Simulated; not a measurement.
Program: an electronic-structure code.

The input (input.yaml):

```yaml
accuracy: low
crystal:
  lattice:
    - [6.840616, 0.0, 0.0]
    - [0.0, 6.840616, 0.0]
    - [0.0, 0.0, 6.840616]
  atoms:
    - { symbol: O, position: [0.20495359, 0.84372652, 0.41256645] }
    - { symbol: H, position: [0.16611259, 0.94212671, 0.32501173] }
    - { symbol: H, position: [0.24040182, 0.74751366, 0.30610042] }
    - { symbol: O, position: [-0.16106261, 0.36371278, 0.60518212] }
    - { symbol: H, position: [-0.02040189, 0.36981674, 0.62796267] }
    - { symbol: H, position: [-0.20017657, 0.39384681, 0.4702432] }
    - { symbol: O, position: [0.79815921, 0.7968281, 0.55851417] }
    - { symbol: H, position: [0.78108084, 0.66736708, 0.61177264] }
    - { symbol: H, position: [0.94546236, 0.80557369, 0.54525344] }
    - { symbol: O, position: [0.5427719, 0.03306139, 0.07990176] }
    - { symbol: H, position: [0.60304786, -0.09501887, 0.12098109] }
    - { symbol: H, position: [0.62241477, 0.07544398, -0.1150223] }
    - { symbol: O, position: [0.19355937, 0.36261445, 0.73409705] }
    - { symbol: H, position: [0.23227197, 0.46905947, 0.81534185] }
    - { symbol: H, position: [0.32148504, 0.32264217, 0.67282165] }
    - { symbol: O, position: [0.68071071, 0.67167842, 0.05901416] }
    - { symbol: H, position: [0.63042821, 0.58170095, 0.16365435] }
    - { symbol: H, position: [0.57702164, 0.63994853, -0.03563848] }
    - { symbol: O, position: [0.66414995, 0.09248154, 0.73605723] }
    - { symbol: H, position: [0.76487324, 0.20889809, 0.69888349] }
    - { symbol: H, position: [0.72018792, -0.03837274, 0.69142456] }
    - { symbol: O, position: [0.34605824, 0.72308448, 0.80653241] }
    - { symbol: H, position: [0.33417895, 0.84675701, 0.86479771] }
    - { symbol: H, position: [0.32533981, 0.75766908, 0.67084131] }
    - { symbol: Cl, position: [0.49149029, 0.39355616, 0.32009807] }
    - { symbol: H, position: [0.5476357, 0.12817462, 0.19859657] }
basis:
  ecutwfc: 420.0
kpoints:
  mp_grid: { grid: [1, 1, 1] }
hamiltonian:
  xc: pbe
scf:
  occupations: { method: fermi_dirac, width: 0.05 }
  lower_state_search: "off"
  max_iter: 3
md:
  timestep: 0.5
  n_steps: 25
  ensemble: nve
  temperature: 300.0
  initial_velocities: maxwell_boltzmann
  seed: 692551
```

Run as:

```bash
$ dft run input.yaml --threads 1 --pin off --max-ram 3072MiB --backend cpu --events-out ev --progress --plain --runs-dir out
```

What does the program answer?

No converged result was reached.

```
[...]
Error: did not converge after 3 iterations: dr2 = 1.28e-3 (threshold 2.60e-8), under the density mixer `msr1`, which `scf.mixing.algorithm: auto` chose by the deck's other keys (type `scf.mixing.algorithm: msr1` to keep it); raise `scf.max_iter`, which need not help a stalled SCF, or adjust the mixing (`scf.mixing`) or, under a smearing, its width (`scf.occupations.width`, in either direction: another width is another result); this run sums exchange and correlation on more points than the dense …
```

Cost: the run behind this (26 atoms in its input, 3 SCF iterations) lasted 1.4 s of wall time on one thread of Arm Neoverse V1, with a peak memory of 0.33 GiB. The host was shared, so the time is rough. The program was a development build.
